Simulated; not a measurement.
Polarisabilities and homonuclear dispersion coefficients (atomic units). Level of theory: scalar-relativistic Kohn-Sham, LB94 model potential, spin-polarised, spherical densities, finite nucleus; open shells are filled with parallel spins first (spin-orbit coupling, left out, can overturn this in heavy ions); Fermi nuclear charge, rms radius of each element as measured or else 0.836 A^(1/3) + 0.57 fm (a radial shooting solver on a logarithmic mesh with Libxc functionals). Response by self-consistent Sternheimer equations with the Hartree and adiabatic LDA kernel, the relativistic mass of each level held fixed and spin-orbit coupling left out. For heavy and open-shell atoms this level of theory can miss by tens of per cent. "Uncoupled" leaves out the induced potential. Quadrupole and octupole values are given only where no p, d or f shell is open.

| species | configuration | alpha1 (bohr^3) | alpha1, uncoupled | alpha2 (bohr^5) | alpha3 (bohr^7) | C6 | C8 | recommended alpha1 |
|---|---|---|---|---|---|---|---|---|
| P | [Ne] 3s2 3p3 | 27.58 | 41.11 | - | - | 205.6 | - | 25 +/- 1 |
| Tl+ | [Hg] | 17.16 | 34.43 | 71.43 | 691.8 | 134.7 | 3097 | - |
| Rh | [Kr] 4d8 5s1 | 39.89 | 67.33 | - | - | 325.4 | - | 66 +/- 10 |
| Ge3+ | [Ar] 3d10 4s1 | 5.144 | 6.886 | 9.400 | 37.66 | 12.00 | 140.4 | - |
| Br+ | [Ar] 3d10 4s2 4p4 | 12.18 | 18.77 | - | - | 74.70 | - | - |
| Md+ | [Rn] 5f13 7s1 | 34.44 | 56.75 | - | - | 276.5 | - | - |

Recommended values: Schwerdtfeger and Nagle, table of static dipole polarisabilities (2023 update), measured or computed.

Cost: 6 timed runs behind this took 0.53 to 2.6 s of wall time each (median 1.2 s), on one thread (processor not recorded).
